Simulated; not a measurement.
Q: Species: Md3+. Configuration: [Rn] 5f(5/2: 6, 7/2: 6). All-electron calculation, Dirac Kohn-Sham, relativistic LDA (MacDonald-Vosko exchange, VWN5 correlation), spin-unpolarised, spherical densities, finite nucleus; Fermi nuclear charge, rms radius 5.89 fm (estimated from 0.836 A^(1/3) + 0.57 fm). Program: a radial shooting solver on a logarithmic mesh with Libxc functionals. Some entries of the table are withheld. Estimate them.

orbital,occ.,eigenvalue (hartree),r(max) (bohr)
1s1/2,2,-5313.100,0.006827
2s1/2,2,-1031.004,0.04208
2p1/2,2,-999.1963,0.02911
2p3/2,4,-776.8487,0.03924
3s1/2,2,-268.7541,0.1194
3p1/2,2,-253.8549,0.1097
3p3/2,4,-201.3028,0.1296
3d3/2,4,-177.9266,0.09873
3d5/2,6,-167.8328,0.1039
4s1/2,2,-72.77463,0.2644
4p1/2,2,-65.78627,0.2592
4p3/2,4,-51.43379,0.2967
4d3/2,4,-40.40485,(1)
4d5/2,6,-37.85426,(2)
4f5/2,6,-23.24023,0.2436
4f7/2,8,-22.52399,0.2481
5s1/2,2,-17.63139,0.5358
5p1/2,2,-14.70916,(3)
5p3/2,4,-10.93052,(4)
5d3/2,4,-6.65002,0.6541
5d5/2,6,-6.08861,0.6774
6s1/2,2,-3.34049,1.119
6p1/2,2,-2.45217,1.207
6p3/2,4,-1.84641,1.419
5f5/2,6,-1.36280,0.7931
5f7/2,6,-1.27915,0.8099

A: 
(1) 4d3/2 r(max) (bohr): 0.2829
(2) 4d5/2 r(max) (bohr): 0.2932
(3) 5p1/2 r(max) (bohr): 0.5457
(4) 5p3/2 r(max) (bohr): 0.6201

Run time: the run behind this took 0.15 s on one thread (processor not recorded).
